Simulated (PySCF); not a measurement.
PySCF job for GeOF, SMILES [Ge](=[O])[F], multiplicity 2, CAM-B3LYP/def2-TZVPD. Geometry optimised at B3LYP-D3(BJ)/def2-TZVP.

```python
import numpy as np
from pyscf import gto, scf, dft, lo
from pyscf.data import radii
from pyscf.prop.polarizability import uks as pol

mol = gto.M(
    atom='''
    Ge    0.31888063    0.05760984    0.00000000
    O    -0.67311558    1.43034536    0.00000000
    F    -0.53547283   -1.47625310    0.00000000
    ''',
    basis='def2-TZVPD',
    charge=0,
    spin=1,
    max_memory=1600,
    verbose=4,
)
mf = dft.UKS(mol, xc='cam-b3lyp').density_fit(auxbasis='def2-universal-jkfit')
mf.grids.level = 3
mf.conv_tol = 1e-10
mf.max_cycle = 100
mf.kernel()
fine, coarse = mf.grids, dft.Grids(mol).set(level=1).build(with_non0tab=True)
for _ in range(3):  # follow internal instabilities
    mf.grids = coarse
    mo, _, stable, _ = mf.stability(return_status=True, nroots=4)
    mf.grids = fine
    if stable:
        break
    mf.kernel(mf.make_rdm1(mo, mf.mo_occ))
mf.analyze()

# [left out here: the lines that compute and print the populations, bond orders and multipoles]
```

Program output:

```
[...]
MO #131 energy= 8.63954758596412   | 8.64929437028275   occ= 0 | 0
MO #132 energy= 8.98469588565171   | 8.99546519822859   occ= 0 | 0
MO #133 energy= 43.5133542246885   | 43.5313819281528   occ= 0 | 0
MO #134 energy= 56.9869280458229   | 56.9901508306334   occ= 0 | 0

To work with the spin densities directly, `use mulliken_meta_spin()` only printing them here.

 ** Mulliken spin pop alpha/beta on meta-lowdin orthogonal AOs **
 ** Mulliken Spin Density (per AO)  **
spin_pop of  0 Ge 1s        0.00000
spin_pop of  0 Ge 2s        0.00000
spin_pop of  0 Ge 3s        0.00002
spin_pop of  0 Ge 4s        0.18714
spin_pop of  0 Ge 5s        0.00346
spin_pop of  0 Ge 6s       -0.00000
spin_pop of  0 Ge 7s        0.00005
spin_pop of  0 Ge 2px       0.00000
spin_pop of  0 Ge 2py       0.00000
spin_pop of  0 Ge 2pz      -0.00000
spin_pop of  0 Ge 3px       0.00001
spin_pop of  0 Ge 3py      -0.00000
spin_pop of  0 Ge 3pz      -0.00000
spin_pop of  0 Ge 4px       0.10366
spin_pop of  0 Ge 4py      -0.00881
spin_pop of  0 Ge 4pz      -0.01622
spin_pop of  0 Ge 5px       0.00094
spin_pop of  0 Ge 5py       0.00013
spin_pop of  0 Ge 5pz       0.00014
spin_pop of  0 Ge 6px       0.00003
spin_pop of  0 Ge 6py      -0.00001
spin_pop of  0 Ge 6pz       0.00001
spin_pop of  0 Ge 3dxy     -0.00008
spin_pop of  0 Ge 3dyz     -0.00002
spin_pop of  0 Ge 3dz^2     0.00019
spin_pop of  0 Ge 3dxz     -0.00005
spin_pop of  0 Ge 3dx2-y2    0.00037
spin_pop of  0 Ge 4dxy     -0.00025
spin_pop of  0 Ge 4dyz     -0.00045
spin_pop of  0 Ge 4dz^2     0.00056
spin_pop of  0 Ge 4dxz     -0.00031
spin_pop of  0 Ge 4dx2-y2    0.00241
spin_pop of  0 Ge 5dxy     -0.00014
spin_pop of  0 Ge 5dyz     -0.00040
spin_pop of  0 Ge 5dz^2     0.00007
spin_pop of  0 Ge 5dxz     -0.00024
spin_pop of  0 Ge 5dx2-y2    0.00089
spin_pop of  0 Ge 6dxy     -0.00005
spin_pop of  0 Ge 6dyz      0.00001
spin_pop of  0 Ge 6dz^2    -0.00000
spin_pop of  0 Ge 6dxz      0.00001
spin_pop of  0 Ge 6dx2-y2    0.00007
spin_pop of  0 Ge 7dxy      0.00002
spin_pop of  0 Ge 7dyz     -0.00000
spin_pop of  0 Ge 7dz^2     0.00001
spin_pop of  0 Ge 7dxz     -0.00000
spin_pop of  0 Ge 7dx2-y2    0.00002
spin_pop of  0 Ge 4f-3     -0.00002
spin_pop of  0 Ge 4f-2     -0.00003
spin_pop of  0 Ge 4f-1      0.00001
spin_pop of  0 Ge 4f+0     -0.00001
spin_pop of  0 Ge 4f+1      0.00001
spin_pop of  0 Ge 4f+2     -0.00002
spin_pop of  0 Ge 4f+3      0.00012
spin_pop of  1 O 1s       -0.00001
spin_pop of  1 O 2s        0.00115
spin_pop of  1 O 3s       -0.00023
spin_pop of  1 O 4s        0.00052
spin_pop of  1 O 5s        0.00037
spin_pop of  1 O 6s        0.00011
spin_pop of  1 O 2px       0.61803
spin_pop of  1 O 2py       0.00711
spin_pop of  1 O 2pz       0.02079
spin_pop of  1 O 3px       0.00085
spin_pop of  1 O 3py      -0.00031
spin_pop of  1 O 3pz      -0.00054
spin_pop of  1 O 4px       0.00014
spin_pop of  1 O 4py       0.00005
spin_pop of  1 O 4pz      -0.00002
spin_pop of  1 O 5px       0.00019
spin_pop of  1 O 5py      -0.00004
spin_pop of  1 O 5pz      -0.00007
spin_pop of  1 O 3dxy      0.00110
spin_pop of  1 O 3dyz     -0.00003
spin_pop of  1 O 3dz^2     0.00036
spin_pop of  1 O 3dxz     -0.00006
spin_pop of  1 O 3dx2-y2    0.00002
spin_pop of  1 O 4dxy      0.00028
spin_pop of  1 O 4dyz      0.00000
spin_pop of  1 O 4dz^2     0.00011
spin_pop of  1 O 4dxz     -0.00002
spin_pop of  1 O 4dx2-y2    0.00004
spin_pop of  1 O 5dxy      0.00000
spin_pop of  1 O 5dyz     -0.00001
spin_pop of  1 O 5dz^2     0.00003
spin_pop of  1 O 5dxz      0.00000
spin_pop of  1 O 5dx2-y2   -0.00002
spin_pop of  1 O 4f-3      0.00005
spin_pop of  1 O 4f-2      0.00001
spin_pop of  1 O 4f-1      0.00002
spin_pop of  1 O 4f+0      0.00002
spin_pop of  1 O 4f+1      0.00004
spin_pop of  1 O 4f+2     -0.00000
spin_pop of  1 O 4f+3      0.00002
spin_pop of  2 F 1s       -0.00000
spin_pop of  2 F 2s        0.00367
spin_pop of  2 F 3s       -0.00019
spin_pop of  2 F 4s        0.00013
spin_pop of  2 F 5s        0.00052
spin_pop of  2 F 6s        0.00033
spin_pop of  2 F 2px       0.04558
spin_pop of  2 F 2py       0.02755
spin_pop of  2 F 2pz      -0.00227
spin_pop of  2 F 3px       0.00084
spin_pop of  2 F 3py      -0.00004
spin_pop of  2 F 3pz      -0.00018
spin_pop of  2 F 4px      -0.00002
spin_pop of  2 F 4py       0.00051
spin_pop of  2 F 4pz      -0.00000
spin_pop of  2 F 5px       0.00004
spin_pop of  2 F 5py       0.00012
spin_pop of  2 F 5pz      -0.00001
spin_pop of  2 F 3dxy      0.00008
spin_pop of  2 F 3dyz      0.00001
spin_pop of  2 F 3dz^2     0.00002
spin_pop of  2 F 3dxz      0.00001
spin_pop of  2 F 3dx2-y2    0.00003
spin_pop of  2 F 4dxy      0.00006
spin_pop of  2 F 4dyz     -0.00000
spin_pop of  2 F 4dz^2    -0.00002
spin_pop of  2 F 4dxz     -0.00001
spin_pop of  2 F 4dx2-y2   -0.00000
spin_pop of  2 F 5dxy      0.00002
spin_pop of  2 F 5dyz      0.00000
spin_pop of  2 F 5dz^2    -0.00005
spin_pop of  2 F 5dxz     -0.00001
spin_pop of  2 F 5dx2-y2    0.00001
spin_pop of  2 F 4f-3      0.00000
spin_pop of  2 F 4f-2      0.00000
spin_pop of  2 F 4f-1      0.00000
spin_pop of  2 F 4f+0      0.00000
spin_pop of  2 F 4f+1      0.00000
spin_pop of  2 F 4f+2     -0.00000
spin_pop of  2 F 4f+3      0.00001
 ** Mulliken Spin Density (per atom)  **
spin density of  0 Ge =      0.27320
spin density of  1 O =      0.65005
spin density of  2 F =      0.07674
 ** Mulliken pop alpha/beta on meta-lowdin orthogonal AOs **
 ** Mulliken pop       alpha | beta **
pop of  0 Ge 1s        0.99999 | 0.99999
pop of  0 Ge 2s        0.99984 | 0.99984
pop of  0 Ge 3s        0.99945 | 0.99943
pop of  0 Ge 4s        0.85265 | 0.66551
pop of  0 Ge 5s        0.00764 | 0.00418
pop of  0 Ge 6s        0.00043 | 0.00043
pop of  0 Ge 7s        0.00035 | 0.00031
pop of  0 Ge 2px       0.99998 | 0.99998
pop of  0 Ge 2py       0.99998 | 0.99998
pop of  0 Ge 2pz       0.99998 | 0.99998
pop of  0 Ge 3px       0.99989 | 0.99988
pop of  0 Ge 3py       0.99987 | 0.99987
pop of  0 Ge 3pz       0.99987 | 0.99988
pop of  0 Ge 4px       0.37582 | 0.27215
pop of  0 Ge 4py       0.19511 | 0.20392
pop of  0 Ge 4pz       0.15856 | 0.17478
pop of  0 Ge 5px       0.00370 | 0.00276
pop of  0 Ge 5py       0.00717 | 0.00704
pop of  0 Ge 5pz       0.00164 | 0.00151
pop of  0 Ge 6px       0.00009 | 0.00006
pop of  0 Ge 6py       0.00006 | 0.00007
pop of  0 Ge 6pz       0.00008 | 0.00007
pop of  0 Ge 3dxy      0.99951 | 0.99959
pop of  0 Ge 3dyz      0.99982 | 0.99985
pop of  0 Ge 3dz^2     0.99964 | 0.99946
pop of  0 Ge 3dxz      0.99980 | 0.99985
pop of  0 Ge 3dx2-y2    0.99982 | 0.99945
pop of  0 Ge 4dxy      0.00226 | 0.00251
pop of  0 Ge 4dyz      0.00324 | 0.00369
pop of  0 Ge 4dz^2     0.00150 | 0.00093
pop of  0 Ge 4dxz      0.00111 | 0.00142
pop of  0 Ge 4dx2-y2    0.00447 | 0.00206
pop of  0 Ge 5dxy      0.00033 | 0.00047
pop of  0 Ge 5dyz      0.00162 | 0.00202
pop of  0 Ge 5dz^2     0.00045 | 0.00039
pop of  0 Ge 5dxz      0.00059 | 0.00083
pop of  0 Ge 5dx2-y2    0.00186 | 0.00098
pop of  0 Ge 6dxy      0.00012 | 0.00018
pop of  0 Ge 6dyz      0.00003 | 0.00003
pop of  0 Ge 6dz^2     0.00003 | 0.00004
pop of  0 Ge 6dxz      0.00003 | 0.00002
pop of  0 Ge 6dx2-y2    0.00017 | 0.00011
pop of  0 Ge 7dxy      0.00006 | 0.00004
pop of  0 Ge 7dyz      0.00002 | 0.00002
pop of  0 Ge 7dz^2     0.00003 | 0.00002
pop of  0 Ge 7dxz      0.00001 | 0.00001
pop of  0 Ge 7dx2-y2    0.00003 | 0.00002
pop of  0 Ge 4f-3      0.00115 | 0.00117
pop of  0 Ge 4f-2      0.00057 | 0.00060
pop of  0 Ge 4f-1      0.00016 | 0.00015
pop of  0 Ge 4f+0      0.00043 | 0.00044
pop of  0 Ge 4f+1      0.00012 | 0.00012
pop of  0 Ge 4f+2      0.00017 | 0.00019
pop of  0 Ge 4f+3      0.00045 | 0.00032
pop of  1 O 1s        0.99997 | 0.99998
pop of  1 O 2s        0.90902 | 0.90787
pop of  1 O 3s        0.00203 | 0.00226
pop of  1 O 4s        0.00118 | 0.00065
pop of  1 O 5s        0.00075 | 0.00037
pop of  1 O 6s        0.00020 | 0.00010
pop of  1 O 2px       0.93492 | 0.31689
pop of  1 O 2py       0.86108 | 0.85397
pop of  1 O 2pz       0.87390 | 0.85311
pop of  1 O 3px       0.00117 | 0.00033
pop of  1 O 3py       0.00067 | 0.00098
pop of  1 O 3pz       0.00071 | 0.00125
pop of  1 O 4px       0.00029 | 0.00015
pop of  1 O 4py       0.00055 | 0.00051
pop of  1 O 4pz       0.00020 | 0.00022
pop of  1 O 5px       0.00040 | 0.00020
pop of  1 O 5py       0.00038 | 0.00042
pop of  1 O 5pz       0.00048 | 0.00055
pop of  1 O 3dxy      0.00246 | 0.00136
pop of  1 O 3dyz      0.00101 | 0.00104
pop of  1 O 3dz^2     0.00089 | 0.00053
pop of  1 O 3dxz      0.00045 | 0.00051
pop of  1 O 3dx2-y2    0.00156 | 0.00154
pop of  1 O 4dxy      0.00065 | 0.00037
pop of  1 O 4dyz      0.00015 | 0.00015
pop of  1 O 4dz^2     0.00025 | 0.00013
pop of  1 O 4dxz      0.00009 | 0.00011
pop of  1 O 4dx2-y2    0.00029 | 0.00025
pop of  1 O 5dxy      0.00006 | 0.00006
pop of  1 O 5dyz      0.00001 | 0.00002
pop of  1 O 5dz^2     0.00008 | 0.00005
pop of  1 O 5dxz      0.00003 | 0.00002
pop of  1 O 5dx2-y2    0.00006 | 0.00008
pop of  1 O 4f-3      0.00007 | 0.00002
pop of  1 O 4f-2      0.00004 | 0.00003
pop of  1 O 4f-1      0.00005 | 0.00003
pop of  1 O 4f+0      0.00004 | 0.00001
pop of  1 O 4f+1      0.00005 | 0.00001
pop of  1 O 4f+2      0.00000 | 0.00001
pop of  1 O 4f+3      0.00010 | 0.00008
pop of  2 F 1s        0.99998 | 0.99998
pop of  2 F 2s        0.94132 | 0.93765
pop of  2 F 3s        0.00136 | 0.00155
pop of  2 F 4s        0.00066 | 0.00053
pop of  2 F 5s        0.00084 | 0.00031
pop of  2 F 6s        0.00049 | 0.00016
pop of  2 F 2px       0.96467 | 0.91909
pop of  2 F 2py       0.90917 | 0.88162
pop of  2 F 2pz       0.95227 | 0.95454
pop of  2 F 3px       0.00160 | 0.00076
pop of  2 F 3py       0.00056 | 0.00060
pop of  2 F 3pz       0.00107 | 0.00124
pop of  2 F 4px       0.00032 | 0.00034
pop of  2 F 4py       0.00081 | 0.00030
pop of  2 F 4pz       0.00025 | 0.00025
pop of  2 F 5px       0.00052 | 0.00048
pop of  2 F 5py       0.00047 | 0.00035
pop of  2 F 5pz       0.00052 | 0.00053
pop of  2 F 3dxy      0.00116 | 0.00108
pop of  2 F 3dyz      0.00061 | 0.00060
pop of  2 F 3dz^2     0.00043 | 0.00041
pop of  2 F 3dxz      0.00022 | 0.00022
pop of  2 F 3dx2-y2    0.00092 | 0.00090
pop of  2 F 4dxy      0.00046 | 0.00039
pop of  2 F 4dyz      0.00018 | 0.00019
pop of  2 F 4dz^2     0.00019 | 0.00020
pop of  2 F 4dxz      0.00011 | 0.00012
pop of  2 F 4dx2-y2    0.00032 | 0.00032
pop of  2 F 5dxy      0.00010 | 0.00008
pop of  2 F 5dyz      0.00002 | 0.00002
pop of  2 F 5dz^2     0.00009 | 0.00014
pop of  2 F 5dxz      0.00006 | 0.00007
pop of  2 F 5dx2-y2    0.00011 | 0.00010
pop of  2 F 4f-3      0.00002 | 0.00001
pop of  2 F 4f-2      0.00001 | 0.00001
pop of  2 F 4f-1      0.00002 | 0.00001
pop of  2 F 4f+0      0.00001 | 0.00000
pop of  2 F 4f+1      0.00001 | 0.00000
pop of  2 F 4f+2      0.00000 | 0.00000
pop of  2 F 4f+3      0.00004 | 0.00003
In total            25.00000 | 24.00000
 [note: PySCF takes these on meta-Lowdin orbitals]
 ** Mulliken atomic charges   ( Nelec_alpha | Nelec_beta ) **
charge of  0Ge =      1.02968  (    15.62176     15.34856 )
charge of  1O =     -0.54252  (     4.59628      3.94623 )
charge of  2F =     -0.48716  (     4.78195      4.70521 )
Dipole moment(X, Y, Z, Debye):  2.30631, -0.77461, -0.00000
Mulliken charges [ 0.6652 -0.3358 -0.3295] spin [0.2981 0.6446 0.0572]
lowdin charges [ 0.9111 -0.4942 -0.4168] spin [0.2961 0.5939 0.11  ]
meta_lowdin charges [ 1.0297 -0.5425 -0.4872] spin [0.2732 0.6501 0.0767]
bond order Ge1-O2: Mayer 1.568, Wiberg (Lowdin) 2.484
bond order Ge1-F3: Mayer 0.829, Wiberg (Lowdin) 1.754
bond order O2-F3: Mayer 0.041, Wiberg (Lowdin) 0.354
dipole / D [ 2.3063 -0.7746 -0.    ] traceless quadrupole (Buckingham) / D A [[ 2.2605  0.3289  0.    ]
 [ 0.3289 -7.938   0.    ]
 [ 0.      0.      5.6775]]
ESP charges [ 0.5808 -0.3504 -0.2303]
Isotropic polarizability 38.8513826767
Polarizability anisotropy 13.5878590049
```

The run converged. Polarizabilities are in bohr³. The anisotropy line that PySCF prints uses only the diagonal elements of the tensor (xx 41.88, yy 44.73, zz 29.94) and leaves out the off-diagonal one, which is large in these axes (xy −10.88). It therefore depends on the orientation and lies well below the molecule's true anisotropy. The isotropic value is unaffected.

Cost: roughly 70 core-seconds.
